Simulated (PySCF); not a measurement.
Compound: C8H8F2.
Numbering: `[F:1][CH:2]([F:3])[C@H:4]1[C@H:5]2[CH:6]=[CH:7][C@@H:8]1[CH:9]=[CH:10]2` (hydrogens: H11 on C2; H12 on C4; H13 on C5; H14 on C6; H15 on C7; H16 on C8; H17 on C9; H18 on C10)

Method: PySCF 2.14.0, PBE0-D3(BJ)/def2-SVP geometry optimisation, gas phase.

Problem. What internal coordinates does the optimisation give?

Solution. 
| bond | length (bohr) | order |
| --- | --- | --- |
| F1–C2, C2–F3 | 2.563 | single |
| C2–C4 | 2.847 | single |
| C4–C5, C4–C8 | 2.930 | single |
| C5–C6, C7–C8 | 2.900 | single |
| C6=C7 | 2.526 | double |
| C9=C10 | 2.525 | double |
| C5–C10, C8–C9 | 2.900 | single |
| C2–H11 | 2.082 | single |
| C4–H12 | 2.081 | single |
| C5–H13, C8–H16 | 2.073 | single |
| C6–H14, C7–H15 | 2.061 | single |
| C9–H17, C10–H18 | 2.060 | single |

Bonds in one row agree within 0.02 bohr and their mean is given. Orders are formal, as drawn. A selection of angles:
| angle | degrees |
| --- | --- |
| F1–C2–F3 | 107.7 |
| F1–C2–C4 | 109.1 |
| F1–C2–H11 | 108.2 |
| C4–C2–H11 | 114.4 |
| C2–C4–C5 | 116.9 |
| C2–C4–H12 | 106.7 |
| C5–C4–C8 | 92.3 |
| C5–C4–H12 | 111.9 |
| C4–C5–C6 | 99.1 |
| C4–C5–C10 | 97.8 |
| C4–C5–H13 | 117.2 |
| C6–C5–C10 | 107.0 |
| C6–C5–H13 | 116.5 |
| C10–C5–H13 | 116.4 |
| C5–C6–C7 | 107.0 |
| C5–C6–H14 | 124.8 |
| C7–C6–H14 | 128.1 |
| C8–C9–C10 | 107.1 |
| C8–C9–H17 | 124.6 |
| C10–C9–H17 | 128.2 |

Dihedral angles: F1–C2–C4–C5 -175° (antiperiplanar); C2–C4–C5–C6 68° (synclinal); C4–C5–C6–C7 36° (synclinal); C5–C6–C7–C8 0° (synperiplanar); C6–C7–C8–C9 66° (synclinal); C7–C8–C9–C10 -65° (synclinal); C8–C9–C10–C5 0° (synperiplanar); C2–C4–C8–C7 -68° (synclinal); C4–C5–C10–C9 -37° (synclinal).

Of the pairs four or more bonds apart, C6···H11 is among the closest relative to their van der Waals radii: 2.67 Å, 92 % of the sum of Bondi's values. The 5-membered ring C4–C5–C10–C9–C8 has internal angles of 92.3° to 107.1° (sum 502°, against 540° for a flat polygon); it is puckered, 0.28 Å rms from its mean plane, widest ring torsion 55°. The C–C distances run from 1.336 Å (C9=C10, drawn double) to 1.550 Å (C4–C5, drawn single), a spread of 0.214 Å. The 5-membered ring C4–C5–C6–C7–C8 has internal angles of 92.3° to 107.1° (sum 505°, against 540° for a flat polygon); it is puckered, 0.27 Å rms from its mean plane, widest ring torsion 53°.

Point group: Cs (tolerance 0.08 Å). Stationary, but not proved a minimum. The numbers are those of one conformer.

Run time: the PBE0-D3(BJ)/def2-SVP geometry optimisation behind this (18 atoms in its input) took 2.8 min of wall time on one thread of Arm Neoverse V1, with a peak memory of 0.82 GiB. The host was shared, so the time is rough.
